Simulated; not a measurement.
## Nudged elastic band run: CdH$_{3}$NS

input.yaml

```yaml
crystal:
  periodic: [false, false, false]
  atoms:
    - { symbol: "N", position_ang: [-0.994566, -0.256546, -1.356093] }
    - { symbol: Cd, position_ang: [-0.005757, 0.341577, 0.282108] }
    - { symbol: S, position_ang: [1.009037, 1.223614, 2.191935] }
    - { symbol: H, position_ang: [-1.479039, -1.145102, -1.241791] }
    - { symbol: H, position_ang: [-0.403213, -0.356518, -2.179323] }
    - { symbol: H, position_ang: [1.873548, 0.192974, 2.303165] }
basis:
  gaussian: { orbitals: def2-SVP }
hamiltonian:
  xc: r2scanh
neb:
  order_check: false
  images: 5
  f_tol: 0.05
  max_iterations: 41
  initial_path: idpp
  final_atoms:
    - { symbol: "N", position_ang: [-0.6686228, -0.67829412, -1.33739282] }
    - { symbol: Cd, position_ang: [0.0354136, 0.27990088, 0.27737601] }
    - { symbol: S, position_ang: [0.98377044, 1.24637212, 2.18067582] }
    - { symbol: H, position_ang: [-1.64992118, -0.94140755, -1.26572309] }
    - { symbol: H, position_ang: [-0.57466842, -0.15161032, -2.20391143] }
    - { symbol: H, position_ang: [1.87403837, 0.24503799, 2.34897651] }
```

Command:

```bash
$ dft run input.yaml --threads 1 --pin off --max-ram 2048MiB --backend cpu --events-out ev --progress --plain --runs-dir out
```

Output, in part (warnings, iteration lines, the closing report on the highest movable image, with atoms numbered from 0):

```
NEB end point (image 0): max|allowed force component| = 7.702e-3 eV/Å (the criterion of neb.relax_end_points is 1.000e-2)
NEB end point (image 6): max|allowed force component| = 6.834e-3 eV/Å (the criterion of neb.relax_end_points is 1.000e-2)
NEB iter   1: max|band force component| = 1.425e0 eV/Å  barrier→ = 0.0848 eV  barrier← = 0.0818 eV  Δτ_max = 0.0452 Å  (189 SCF iters)
NEB iter   2: max|band force component| = 5.346e-1 eV/Å  barrier→ = 0.0545 eV  barrier← = 0.0514 eV  Δτ_max = 0.0580 Å  (154 SCF iters)
NEB iter   3: max|band force component| = 1.207e-1 eV/Å  barrier→ = 0.0551 eV  barrier← = 0.0520 eV  CI = image 3  Δτ_max = 0.0376 Å  (155 SCF iters)
NEB iter   4: max|band force component| = 5.053e-2 eV/Å  barrier→ = 0.0536 eV  barrier← = 0.0506 eV  CI = image 3  Δτ_max = 0.0034 Å  (155 SCF iters)
NEB iter   5: max|band force component| = 1.663e-2 eV/Å  barrier→ = 0.0536 eV  barrier← = 0.0505 eV  CI = image 3  Δτ_max = 0.0000 Å  (250 SCF iters)
Total energy: -16933.82853109 eV, -622.3067203564 hartree
Atom 0 at    -0.721023    -0.576695    -1.310423 Å, force    -0.007220    -0.009089    -0.016631 eV/Å
Atom 1 at    -0.005469     0.342799     0.282688 Å, force     0.000153    -0.002947    -0.002111 eV/Å
Atom 2 at     0.831967     1.434163     2.160757 Å, force    -0.000460     0.000403    -0.000544 eV/Å
Atom 3 at    -1.479390    -1.245589    -1.291144 Å, force     0.000206     0.002827     0.012589 eV/Å
Atom 4 at    -0.380826    -0.435565    -2.252381 Å, force     0.007626     0.008591     0.006717 eV/Å
Atom 5 at     1.754751     0.480887     2.410504 Å, force    -0.000305     0.000216    -0.000021 eV/Å
Dipole moment:    -0.020166    -0.313351    -0.287550 e Å
```

It converged. A vibrational analysis at the climbing image gives one clearly imaginary mode, 371i cm⁻¹: a first-order saddle point.

Final band (atoms are numbered from 1 in the order of the input):

```csv
image,path coordinate (Å),energy (eV),height of N1 over the plane of its neighbours (Å)
0,0.00,0.000,-0.37
1,0.13,0.010,-0.28
2,0.25,0.038,-0.14
3,0.38,0.054,0.00
4,0.50,0.040,0.14
5,0.62,0.014,0.27
6,0.74,0.003,0.37
```

The run took 2.7 min on 1 CPU thread of a shared host.
